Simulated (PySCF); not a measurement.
PySCF input:

```python
from pyscf import gto, scf, dft

mol = gto.M(
    atom='''
    Si    0.01682677    0.02100607    1.18504847
    Br    0.95298677   -1.49153430   -0.22422480
    Br   -0.95971748    1.48313187   -0.24979458
    ''',
    basis='def2-tzvpd',
    charge=0,
    spin=0,
    verbose=4,
)

mf = dft.RKS(mol, xc='tpssh').density_fit(auxbasis='def2-universal-jkfit')
mf.grids.level = 3
mf.conv_tol = 1e-9
mf.max_cycle = 100
mf.max_memory = 1500
mf.kernel()
if not mf.converged:
    mf = mf.newton()
    mf.kernel(mf.make_rdm1())
mf.analyze()
```

### Question
What final total energy does it print?

### Answer
-5437.71670 Eh (TPSSh/def2-TZVPD).
